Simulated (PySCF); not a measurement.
# Bk⁹⁵⁺: ionisation energy

Bk⁹⁵⁺ 1s2 (1S) → Bk⁹⁶⁺ 1s1 (2S), as a difference of total energies. All numbers are calculated (PySCF 2.14, scalar relativity by spin-free X2C-1e, in an even-tempered Gaussian basis (16 s from 370 bohr⁻², ratio 2.2; 7 p from 560 bohr⁻², ratio 2.4; 4 d from 1700 bohr⁻², ratio 2.4; 3 f from 2500 bohr⁻², ratio 2.4; 3 g from 3800 bohr⁻², ratio 2.4)). Correlated levels: nothing frozen; virtual orbitals above 40 to 60 times the deepest correlated orbital energy dropped. The calculations carry no spin-orbit coupling.

```
                 method  ionisation energy (eV)
                    UHF                147399.8
    MP2 (all electrons)                147402.7
SCS-MP2 (all electrons)                147403.3
   CCSD (all electrons)                147402.7
```

Question: How much does correlation contribute at MP2 (all electrons)?

Answer: 147402.7 − (147399.8) = 2.9 eV, measured against UHF.

For this ion Breit and QED terms and the two-electron picture change, all absent here, outweigh the differences among the correlated methods.

With two correlated electrons CCSD is exact in that space.

For comparison: 146917 ± 5 eV (theoretical estimate listed by NIST; NIST Atomic Spectra Database, ionization energies).
